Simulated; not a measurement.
Rf IV, 101 electrons, occupied as [Hg] 5f14 6p5 7s1 6f1 (not the ground configuration). Method: scalar-relativistic Kohn-Sham, SCAN, spin-polarised, spherical densities, finite nucleus; open shells are filled with parallel spins first (spin-orbit coupling, left out, can overturn this in heavy ions); meta-GGA in the generalised Kohn-Sham scheme; Fermi nuclear charge, rms radius 5.95 fm (estimated from 0.836 A^(1/3) + 0.57 fm); computed with a radial shooting solver on a logarithmic mesh with Libxc functionals.

X-ray form factor f0, the Fourier transform of the density (f0(0) = 101):

sin(theta)/lambda (1/angstrom)  f0 (electrons)
0.05                                    99.851
0.1                                     96.956
0.15                                    93.163
0.2                                     88.893
0.25                                    84.362
0.3                                     79.771
0.4                                     71.039
0.5                                     63.459
0.6                                     57.161
0.8                                     47.644
1                                       40.863
1.25                                    34.589
1.5                                     29.608
2                                       21.764

Timing: the run behind this took 0.46 s (wall time) on one thread (processor not recorded).
